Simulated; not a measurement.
Reactions of `C=C[Si](F)(F)[SiH3]`.

Program: an electronic-structure code. Geometries: PBE0-D4/def2-TZVP. ΔE: electronic, gas phase. CBS: MP2 limit from def2 TZ/QZ plus the TZ coupled-cluster correction, frozen cores. This one scheme is used for every species. Functionals use def2-TZVPP. For Ga outer-core shells are correlated without core-valence functions, which leaves a few kJ/mol of doubt a bond. Scalar relativity is left out up to krypton. One conformer a species, not always the lowest.

| reaction | ωB97M-V (eV) | CCSD(T)/CBS(def2) (eV) |
| --- | --- | --- |
| `C=C[Si](F)(F)[SiH3]` + `NCF` → `C=CNCF` + `F[SiH](F)[SiH3]` | 0.53 | 0.55 |
| `C=C[Si](F)(F)[SiH3]` → `C=C[SiH](F)F` + `[SiH2]` | 2.27 | 2.33 |
| `C=C[Si](F)(F)[SiH3]` + `CC(N)N` → `CC(N)N[SiH3]` + `C=C[SiH](F)F` | -0.60 | -0.57 |
| `C=C[Si](F)(F)[SiH3]` → `F[Si]F` + `C=C[SiH3]` | 1.33 | 1.49 |
| `C=C[Si](F)(F)[SiH3]` + `C[NH][AlH][OH]` → `C[NH][AlH][O][SiH3]` + `C=C[SiH](F)F` | -1.29 | -1.28 |
| `C=C[Si](F)(F)[SiH3]` + H₂O → `O[Si](F)(F)[SiH3]` + `C=C` | -1.17 | -1.14 |
| `C=C[Si](F)(F)[SiH3]` + H–F → `F[Si](F)(F)[SiH3]` + `C=C` | -1.56 | -1.53 |
| `C=C[Si](F)(F)[SiH3]` + H–F → `C=C[Si](F)(F)F` + SiH₄ | -1.83 | -1.76 |
| `C=C[Si](F)(F)[SiH3]` + `[OH][Ga]([OH])[SH]` → `[OH][Ga]([SH])[O][SiH3]` + `C=C[SiH](F)F` | -1.15 | -1.15 |
| `C=C[Si](F)(F)[SiH3]` + `[CH3][AlH2]` → `C=[CH][AlH][CH3]` + `F[SiH](F)[SiH3]` | 0.04 | 0.02 |

Largest T1 diagnostic: 0.015, for `F[Si]F`.

Wall times of runs on species here: PBE0-D4/def2-TZVP vibrational analysis (18 runs), 0.8 s to 3.5 min each. They ran on 2 to 4 threads of various AMD EPYC, Arm Neoverse and Intel Xeon processors (where recorded), plus one NVIDIA H100 GPU for one of the runs. Some shared hosts and GPUs; development build.
